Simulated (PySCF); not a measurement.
Ionisation energy of Th⁷⁸⁺ by level of theory

Th⁷⁸⁺ [Ne] 3s2 (1S) → Th⁷⁹⁺ [Ne] 3s1 (2S), as a difference of total energies. Calculation: PySCF 2.14, in an uncontracted even-tempered set (16 s from 28 bohr⁻², ratio 2.5; 12 p from 37 bohr⁻², ratio 2.5; 4 d from 130 bohr⁻², ratio 2.7; 4 f from 200 bohr⁻², ratio 2.7); the spin-free X2C one-electron Hamiltonian (Gaussian nucleus). Correlated levels: outer shells: 1s2 frozen; virtual orbitals above 40 to 60 times the deepest correlated orbital energy dropped. The calculations carry no spin-orbit coupling.

```csv
method,ionisation energy (eV)
UHF,11353.2
MP2 (outer shells),11356.3
SCS-MP2 (outer shells),11356.6
CCSD (outer shells),11356.5
CCSD(T) (outer shells),11356.5
```

Question: How much does correlation contribute at CCSD(T) (outer shells)?

Answer: 11356.5 − (11353.2) = 3.3 eV, measured against UHF.

Breit and QED terms and the two-electron picture change are absent.

For comparison: 11340 ± 120 eV (theoretical estimate listed by NIST; NIST Atomic Spectra Database, ionization energies).
